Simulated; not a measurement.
Species: Rn3+. Configuration: [Hg] 6p(up 2, down 1) (spins set by hand, not the high-spin state).

All-electron calculation, scalar-relativistic Kohn-Sham, PBE, spin-polarised, spherical densities, point nucleus. Program: a radial shooting solver on a logarithmic mesh with Libxc functionals.

Energy parts (hartree):
total: -23554.3328
kinetic: 27034.3403
electron-nucleus: -59025.0113
Hartree: 8854.8875
exchange-correlation: -418.5493

Orbitals (lengths in bohr, moments of r in powers of bohr; r(max) is where P^2 peaks; r(90%) holds 90 % of the orbital's charge):
orbital,occ.,eigenvalue (hartree),r(90%),<r^2>,r(max),<1/r>
1s up,1,-3626.597,0.0277,0.0003147,0.009115,109.5
1s down,1,-3626.596,0.0277,0.0003147,0.009115,109.5
2s up,1,-661.3301,0.0985,0.004747,0.05338,25.75
2s down,1,-661.3297,0.0985,0.004747,0.05338,25.75
2p up,3,-560.6872,0.0947,0.004119,0.04490,22.18
2p down,3,-560.6865,0.0947,0.004119,0.04490,22.18
3s up,1,-163.0680,0.239,0.03045,0.1507,9.526
3s down,1,-163.0674,0.239,0.03045,0.1507,9.526
3p up,3,-134.6233,0.248,0.03196,0.1519,8.506
3p down,3,-134.6226,0.248,0.03196,0.1519,8.506
3d up,5,-107.4418,0.233,0.02652,0.1239,7.949
3d down,5,-107.4411,0.233,0.02652,0.1239,7.949
4s up,1,-39.75984,0.510,0.1434,0.3373,4.126
4s down,1,-39.75882,0.510,0.1434,0.3373,4.126
4p up,3,-30.45086,0.552,0.1654,0.3577,3.680
4p down,3,-30.44978,0.552,0.1654,0.3577,3.680
4d up,5,-20.24518,0.592,0.1832,0.3622,3.318
4d down,5,-20.24397,0.592,0.1832,0.3622,3.318
4f up,7,-9.12231,0.639,0.1962,0.3207,2.951
4f down,7,-9.12097,0.639,0.1962,0.3207,2.951
5s up,1,-8.56440,1.09,0.6603,0.7194,1.792
5s down,1,-8.56150,1.09,0.6603,0.7194,1.792
5p up,3,-5.84782,1.25,0.8507,0.8005,1.544
5p down,3,-5.84492,1.24,0.8500,0.8006,1.544
5d up,5,-2.84581,1.58,1.309,0.9340,1.226
5d down,5,-2.83976,1.57,1.302,0.9337,1.228
6s up,1,-1.88545,2.53,3.519,1.619,0.7289
6s down,1,-1.85762,2.52,3.501,1.612,0.7324
6p up,2,-1.28564,3.09,5.206,1.943,0.5896
6p down,1,-1.25393,3.10,5.237,1.939,0.5894

The highest occupied level is 6p down at -34.121 eV. Spin moment in Bohr magnetons: 1. Summed over all electrons, <r^2> = 48.56 bohr^2, which gives a Langevin (diamagnetic) susceptibility term of -38.5 x 10^-6 cm^3/mol. The density falls to 0.001 e/bohr^3 at r = 3.78 bohr.

The run behind this took 0.43 s (wall time) on one thread (processor not recorded).
